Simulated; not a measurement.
Reaction (redistribution): `B[SiH2]CCl` + `N[SiH](F)Cl` → `N[SiH2]CCl` + `B[SiH](F)Cl`

Program: an electronic-structure code. Geometries: PBE0-D4/def2-TZVP. ΔE: electronic, gas phase. CCSD(T)/CBS adds triple-zeta CCSD(T) − MP2 to the extrapolated MP2 energy (def2 sets, frozen cores). Functionals use def2-TZVPP. Each species was taken in one conformer, which may not be the lowest. Close contacts that the SMILES don't draw, and that count in the energies: Cl···B 2.22 Å in `B[SiH2]CCl`.

`B[SiH2]CCl`:

Cartesian coordinates in Å:
```
B -1.481 0.374 0.223
Si -0.052 -1.007 -0.121
C 1.289 0.363 -0.156
Cl 0.285 1.662 0.634
H -1.947 0.944 -0.722
H -2.090 0.417 1.252
H 0.287 -1.950 0.982
H -0.027 -1.787 -1.391
H 1.546 0.740 -1.144
H 2.189 0.244 0.443
```

`N[SiH](F)Cl`:

Z-matrix (Å, degrees):
```
Si
F 1 1.593
Cl 1 2.039 2 105.8
N 1 1.685 2 114.5 3 -118.7
H 1 1.471 2 106.2 3 118.7
H 4 1.006 1 122.2 2 81.4
H 4 1.006 1 121.7 2 -76.3
```

`N[SiH2]CCl`:

Z-matrix (Å, degrees):
```
Si
C 1 1.888
N 1 1.711 2 115.1
H 1 1.488 2 107.2 3 -119.6
H 1 1.484 2 106.4 3 121.2
Cl 2 1.790 1 108.7 3 -57.7
H 2 1.092 1 112.3 3 -176.3
H 2 1.091 1 112.6 3 60.9
H 3 1.007 1 120.0 2 64.3
H 3 1.007 1 120.4 2 -81.1
```

`B[SiH](F)Cl`:

Z-matrix (Å, degrees):
```
Si
F 1 1.596
Cl 1 2.059 2 108.5
B 1 1.998 2 113.8 3 111.1
H 1 1.480 2 106.4 3 -115.8
H 4 1.194 1 119.9 2 159.6
H 4 1.193 1 121.0 2 -25.7
```

(1) Is it downhill or uphill in electronic energy at CCSD(T)/CBS, and by how much? (Estimate.)

(2) What do these levels give: LDA (SPW92), r2SCAN-D4, BLYP, HF/def2-TZVPP, SCS-MP2/def2-TZVPP, CCSD/def2-TZVPP? (Best estimate.)

Largest T1 diagnostic among the species: 0.011.

Answers

(1) The program gave: Uphill: ΔE = +24.3 kJ/mol.

(2) The program gave: LDA (SPW92) 58.0, r2SCAN-D4 31.5, BLYP 15.1, HF/def2-TZVPP -13.8, SCS-MP2/def2-TZVPP 19.4, CCSD/def2-TZVPP 18.3 kJ/mol.

Leaving LDA and LC-ωPBE aside and taking each functional with its dispersion term where it has one, the values, not all of them listed here, spread over 24.5 kJ/mol, from BHLYP-D4 to PBE-D4. LDA lies +22.8 kJ/mol from PBE without D4. From BLYP to BHLYP (50 % exact exchange), in def2-TZVPP and without D4, ΔE moves by −5.1 kJ/mol.

Wall-clock times of runs on species here (7 to 10 atoms): LC-wPBE/def2-TZVPP single point (3 runs), 2.1 to 3.6 s each; PBE-D4/def2-TZVPP single point (4 runs), 2 to 4.1 s each; PBE0-D4/def2-TZVPP single point (4 runs), 2.2 to 4.6 s each; r2SCAN-D4/def2-TZVPP single point (4 runs), 3.4 to 8 s each; CCSD(T)/def2-TZVPP single point (4 runs), 38 s to 1.9 min each; PBE0-D4/def2-TZVP vibrational analysis (4 runs), 67 s to 2.9 min each. They ran on 2 threads of Arm Neoverse V2 or Intel Xeon 6975P-C (where recorded). Some hosts were shared with other jobs. The program was a development build.
